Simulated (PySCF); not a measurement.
Intended: BrCl, charge +1, doublet, at a GFN2-xTB geometry (a state made from the parent by changing its charge; the spin is typed, not shown lowest), PBE0/def2-SVP in PySCF.

The PySCF input:
```python
from pyscf import gto, scf, dft

mol = gto.M(
    atom='''
Cl   -0.00000000   -0.00000000   -1.39352932
Br    0.00000000    0.00000000    0.67685710
''',
    basis='def2-svp',
    charge=1,
    spin=1,
    verbose=3,
)

mf = dft.UKS(mol)
mf.xc = 'pbe0'
mf.grids.level = 0
mf.kernel()
```

The log (banner, timings and long lists left out):

```
converged SCF energy = -3032.97550606138  <S^2> = 0.75236826  2S+1 = 2.0023669
```

**Question.** Diagnose this run.

**Answer.** grids.level = 0 is too coarse. The run ends without an error, but with the wrong result: -3032.97551 Eh against -3033.01681 Eh for the correct input (25.92 kcal/mol). Signs: electrons on the grid 50.993 in place of 51.000. Mend: leave the default.
```diff
 mf.xc = 'pbe0'
-mf.grids.level = 0
 mf.kernel()
```
